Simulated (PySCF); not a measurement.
C₃H₃FO₃.
Atom-mapped SMILES: `[O:1]=[C:2]1[O:3][CH2:4][C@H:5]([F:6])[O:7]1` (hydrogens: H8, H9 on C4; H10 on C5)

Geometry (PBE0-D3(BJ)/def2-SVP, Å), atoms numbered from 1 in this order:
```xyz
10
C3H3FO3 angstrom
O      2.335   -0.982    0.908
C      1.314   -0.570    0.481
O      1.116   -0.074   -0.753
C     -0.253    0.207   -0.947
C     -0.815    0.181    0.468
F     -0.893    1.439    0.972
O      0.135   -0.543    1.170
H     -0.708   -0.564   -1.589
H     -0.374    1.197   -1.408
H     -1.798   -0.297    0.582
```

Method: core-valence-separated Tamm–Dancoff BHandHLYP/aug-pcX-1 (pcseg-1 on H) in PySCF, non-relativistic, gas phase, PBE0-D3(BJ)/def2-SVP geometry. BHandHLYP without relativity tends to put these K edges a few eV too low, so spacings mean more than positions.

Task: List the oxygen K-edge absorption lines.

Result: 
```
E (eV)       f  core hole on  main final orbital                        polarisation
530.25  0.0449            O1       LUMO+4 (50 %)  normal to the local trigonal plane
533.76  0.0010            O1       LUMO+2 (57 %)                                   –
534.29  0.0197            O3       LUMO+4 (49 %)                                   –
534.52  0.0197            O7       LUMO+5 (40 %)                                   –
534.58  0.0259            O3       LUMO+2 (39 %)                                   –
534.60  0.0002            O1         LUMO (87 %)                                   –
534.99  0.0017            O1       LUMO+1 (66 %)         in the local trigonal plane
535.11  0.0010            O1       LUMO+3 (58 %)                                   –
535.25  0.0124            O7       LUMO+2 (47 %)                                   –
535.41  0.0052            O1              spread         in the local trigonal plane
535.56  0.0106            O3         LUMO (58 %)                                   –
535.60  0.0070            O1       LUMO+7 (56 %)         in the local trigonal plane
535.73  0.0163            O7         LUMO (53 %)                                   –
536.00  0.0013            O1       LUMO+9 (52 %)                               mixed
536.06  0.0012            O1       LUMO+8 (37 %)         in the local trigonal plane
```

The first line with a tenth or more of the strongest one's intensity is at 530.25 eV (f = 0.045), with the hole on O1 (carbonate carbonyl oxygen), polarised normal to the local trigonal plane: a 1s→π* resonance. It is also the strongest listed.

Task: List the carbon K-edge absorption lines.

Result: 
```tsv
E (eV)	f	core hole on	main final orbital	polarisation
286.93	0.0953	C2	LUMO+4 (51 %)	normal to the local trigonal plane
287.09	0.0477	C4	spread	–
287.70	0.0191	C4	LUMO (70 %)	–
288.19	0.0359	C4	spread	–
289.16	0.0643	C5	spread	–
289.24	0.0086	C4	LUMO+5 (32 %)	–
289.53	0.0478	C5	LUMO+2 (31 %)	–
289.59	0.0053	C4	LUMO+1 (35 %)	–
289.79	0.0032	C4	LUMO+4 (36 %)	–
290.08	0.0102	C4	spread	–
290.30	0.0337	C5	spread	–
290.53	0.0114	C4	spread	–
290.80	0.0177	C4	LUMO+6 (39 %)	–
291.06	0.0004	C4	LUMO+7 (77 %)	–
291.22	0.0017	C4	LUMO+9 (52 %)	–
```

The first line with a tenth or more of the strongest one's intensity is at 286.93 eV (f = 0.095), with the hole on C2 (carbonate carbon), polarised normal to the local trigonal plane: a 1s→π* resonance. It is also the strongest listed.

Task: Give energies, oscillator strengths and core holes at the F K edge.

Result: 
| E (eV) | f | core hole on | main final orbital |
| --- | --- | --- | --- |
| 686.30 | 0.0328 | F6 | spread |
| 687.14 | 0.0067 | F6 | LUMO (63 %) |
| 687.53 | 0.0062 | F6 | LUMO+2 (71 %) |
| 687.95 | 0.0016 | F6 | LUMO+3 (36 %) |
| 688.13 | 0.0051 | F6 | LUMO+1 (48 %) |
| 688.93 | 0.0016 | F6 | LUMO+5 (47 %) |
| 689.19 | 0.0024 | F6 | LUMO+6 (37 %) |

The first line with a tenth or more of the strongest one's intensity is at 686.30 eV (f = 0.033), with the hole on F6 (alkyl fluorine). It is also the strongest listed.

Roots within 0.03 eV whose holes lie on the same, on equivalent or on shared atoms are summed into one line, and the highest roots are left out, as the search may have cut off their partners. Final orbitals are the ground state's empty Kohn–Sham orbitals. A dash: too weak, shared between unlike atoms, or no plane or axis to refer to.

Task: What is the summed oscillator strength of the listed O K lines, and their intensity-weighted mean energy?

Result: Σf = 0.168 over 15 lines from 530.25 to 536.06 eV; the weighted mean is 533.70 eV. The strongest line holds 27 % of the sum.

The list ends where the root search ended, not at a threshold.

One conformer stands for the species.

Timing: the PySCF run behind this (10 atoms in its input) took 54 s of wall time on one thread (processor not recorded).
